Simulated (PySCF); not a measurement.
Isomers of C6H10F2O.

All values: PBE0/pcSseg-1 (PySCF) at GFN2-xTB geometries, gas phase, one conformer each.

(1) Rank by the highest Hirshfeld charge on any atom, lowest value first.
A. `[CH3:1][C@H:2]([F:3])[C:4]([CH3:5])([CH3:6])[C:7](=[O:8])[F:9]` with C1–C2–C4–C5 56°, C2–C4–C7–O8 -10°
B. `[F:1][CH:2]([F:3])[C@@H:4]1[CH2:5][CH2:6][CH2:7][CH2:8][O:9]1` with F1–C2–C4–C5 -74°, C2–C4–C5–C6 -177°, C4–C5–C6–C7 55°, C5–C6–C7–C8 -55°, C6–C7–C8–O9 57°
C. `[CH3:1][CH2:2][C:3]([F:4])([CH2:5][CH3:6])[C:7](=[O:8])[F:9]` with C1–C2–C3–F4 -59°, C2–C3–C5–C6 179°, C2–C3–C7–O8 61°

(2) Rank by the lowest IAO charge on any atom, highest value first.
A. `[F:1][CH:2]([F:3])[C@@H:4]1[CH2:5][CH2:6][CH2:7][CH2:8][O:9]1` with F1–C2–C4–C5 -74°, C2–C4–C5–C6 -177°, C4–C5–C6–C7 55°, C5–C6–C7–C8 -55°, C6–C7–C8–O9 57°
B. `[CH3:1][C@H:2]([F:3])[C:4]([CH3:5])([CH3:6])[C:7](=[O:8])[F:9]` with C1–C2–C4–C5 56°, C2–C4–C7–O8 -10°
C. `[CH3:1][CH2:2][C:3]([F:4])([CH2:5][CH3:6])[C:7](=[O:8])[F:9]` with C1–C2–C3–F4 -59°, C2–C3–C5–C6 179°, C2–C3–C7–O8 61°

Answers

(1) B (+0.145 e), C (+0.238 e), A (+0.249 e).

(2) A (-0.402 e), C (-0.426 e), B (-0.442 e).

All values together:

| SMILES | μ (D) | HOMO (eV) | LUMO (eV) | lowest IAO charge (e) | highest IAO charge (e) | lowest Hirshfeld charge (e) | highest Hirshfeld charge (e) |
| --- | --- | --- | --- | --- | --- | --- | --- |
| CCC(F)(CC)C(=O)F | 2.69 | -8.96 | -0.68 | -0.426 (C) | +0.599 (C) | -0.216 (O) | +0.238 (C) |
| FC(F)[C@@H]1CCCCO1 | 2.71 | -7.62 | 1.41 | -0.402 (O) | +0.447 (C) | -0.143 (O) | +0.145 (C) |
| C[C@H](F)C(C)(C)C(=O)F | 1.50 | -8.95 | -0.56 | -0.442 (C) | +0.611 (C) | -0.211 (O) | +0.249 (C) |
| CC(C)[C@](C)(F)C(=O)F | 2.79 | -8.87 | -0.73 | -0.432 (C) | +0.600 (C) | -0.207 (O) | +0.239 (C) |

Conformers: `[CH3:1][CH2:2][C:3]([F:4])([CH2:5][CH3:6])[C:7](=[O:8])[F:9]` with C1–C2–C3–F4 -59°, C2–C3–C5–C6 179°, C2–C3–C7–O8 61°; `[F:1][CH:2]([F:3])[C@@H:4]1[CH2:5][CH2:6][CH2:7][CH2:8][O:9]1` with F1–C2–C4–C5 -74°, C2–C4–C5–C6 -177°, C4–C5–C6–C7 55°, C5–C6–C7–C8 -55°, C6–C7–C8–O9 57°; `[CH3:1][C@H:2]([F:3])[C:4]([CH3:5])([CH3:6])[C:7](=[O:8])[F:9]` with C1–C2–C4–C5 56°, C2–C4–C7–O8 -10°; `[CH3:1][CH:2]([CH3:3])[C@:4]([CH3:5])([F:6])[C:7](=[O:8])[F:9]` with C1–C2–C4–C5 -53°, C2–C4–C7–O8 -75°.

Cost: 4 timed runs behind this (PBE0/pcSseg-1 NMR shielding; inputs of 19 atoms) needed 27 to 96 s of wall time each, on one thread of Arm Neoverse V1 (where recorded). Some hosts were shared with other jobs, which can slow a run.
